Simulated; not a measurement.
Reactions of C2H7BOS (`CCOBS`).

Isolated molecules relaxed with PBE0-D4/def2-TZVP; ΔE leaves out vibrations. CCSD(T)/CBS is the MP2 limit (def2-TZVPP, def2-QZVPP) plus CCSD(T) − MP2 in def2-TZVPP, frozen cores. This one scheme is used for every species. Functionals use def2-TZVPP. Triplets are unrestricted, without spin–orbit coupling. def2 core potentials past Kr. For I outer-core shells are correlated without core-valence functions, which leaves a few kJ/mol of doubt a bond. Each species was taken in one conformer, which may not be the lowest.

```json
{"reaction": "`CCOBS` + `CB(O)F` → `CCOB(C)F` + `OBS`", "PBE0-D4 (kJ/mol)": "5", "ωB97X-V (kJ/mol)": "4", "MP2/CBS(def2) (kJ/mol)": "6"}
{"reaction": "`CCOBS` + `O[SiH2]F` → `F[SiH2]OBS` + `CCO`", "PBE0-D4 (kJ/mol)": "12", "ωB97X-V (kJ/mol)": "13", "MP2/CBS(def2) (kJ/mol)": "15"}
{"reaction": "`CCOBS` → `[CH2]` (triplet) + `COBS`", "PBE0-D4 (kJ/mol)": "446", "ωB97X-V (kJ/mol)": "460", "MP2/CBS(def2) (kJ/mol)": "462"}
{"reaction": "`CCOBS` + HCl → `CCOBCl` + H₂S", "PBE0-D4 (kJ/mol)": "-18", "ωB97X-V (kJ/mol)": "-22", "MP2/CBS(def2) (kJ/mol)": "-20"}
{"reaction": "`CCOBS` + H–F → `FBS` + `CCO`", "PBE0-D4 (kJ/mol)": "0", "ωB97X-V (kJ/mol)": "-3", "MP2/CBS(def2) (kJ/mol)": "9"}
{"reaction": "`CCOBS` + H₂O → `CCOBO` + H₂S", "PBE0-D4 (kJ/mol)": "-56", "ωB97X-V (kJ/mol)": "-63", "MP2/CBS(def2) (kJ/mol)": "-53"}
{"reaction": "`CCOBS` + `C[SiH2]N[SiH3]` → `C[SiH2]N(C)[SiH3]` + `COBS`", "PBE0-D4 (kJ/mol)": "54", "ωB97X-V (kJ/mol)": "54", "MP2/CBS(def2) (kJ/mol)": "56"}
{"reaction": "`CCOBS` + `C=C(C)I` → `CBOCC` + `C=C(S)I`", "PBE0-D4 (kJ/mol)": "85", "ωB97X-V (kJ/mol)": "86", "MP2/CBS(def2) (kJ/mol)": "84"}
{"reaction": "`CCOBS` → `CCB(O)S`", "PBE0-D4 (kJ/mol)": "-77", "ωB97X-V (kJ/mol)": "-71", "MP2/CBS(def2) (kJ/mol)": "-82"}
{"reaction": "`CCOBS` + H₂ → `COBS` + CH₄", "PBE0-D4 (kJ/mol)": "-56", "ωB97X-V (kJ/mol)": "-55", "MP2/CBS(def2) (kJ/mol)": "-51"}
```

Task: Give the CCSD(T)/CBS values in the same order. (Best estimate.)

Result: Computed: 5, 13, 449, -20, 4, -58, 56, 85, -77, -54 kJ/mol.

Largest T1 diagnostic: 0.014, for `FBS`.

Wall times of runs on species here (2 to 16 atoms): PBE0-D4/def2-TZVPP single point (24 runs), 0.05 to 4.7 s each on 2 to 4 threads, plus one NVIDIA H100 GPU for 2 of the runs; PBE0-D4/def2-TZVP vibrational analysis (19 runs), 0.15 s to 5 min each on 2 to 4 threads, plus one NVIDIA H100 GPU for one of the runs. They ran on various AMD EPYC, Arm Neoverse and Intel Xeon processors (where recorded). Some hosts and some GPUs were shared with other jobs. The program was a development build.
